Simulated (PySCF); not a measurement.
**How methods differ on the ionisation energy of Rn⁴⁹⁺**

Rn⁴⁹⁺ [Kr] 4d1 [4d3/2^1, M_J = 3/2] → Rn⁵⁰⁺ [Kr], as a difference of total energies. Computed with PySCF 2.14 in an even-tempered Gaussian basis (16 s from 7.1 bohr⁻², ratio 2.8; 14 p from 9.3 bohr⁻², ratio 2.8; 9 d from 9.3 bohr⁻², ratio 2.8; 3 f from 33 bohr⁻², ratio 3), with the two-component X2C-1e Hamiltonian. Correlated levels: [Ar] 3d10 frozen; the 96 highest virtual spinors dropped. "Screened" scales the spin-orbit matrix elements by Boettger's factors to mimic the two-electron term; Breit and QED terms are absent.

```json
{"method": "GHF (spin-free)", "ionisation energy (eV)": "2649.9"}
{"method": "GMP2 (spin-free)", "ionisation energy (eV)": "2649.8"}
{"method": "GHF (screened spin-orbit)", "ionisation energy (eV)": "2675.6"}
{"method": "GMP2 (screened spin-orbit)", "ionisation energy (eV)": "2675.5"}
```

Breit and QED terms and the two-electron picture change are absent.

The spin-free rows lack the spin-orbit shift.

For comparison: 2674 ± 4 eV (theoretical estimate listed by NIST; NIST Atomic Spectra Database, ionization energies).
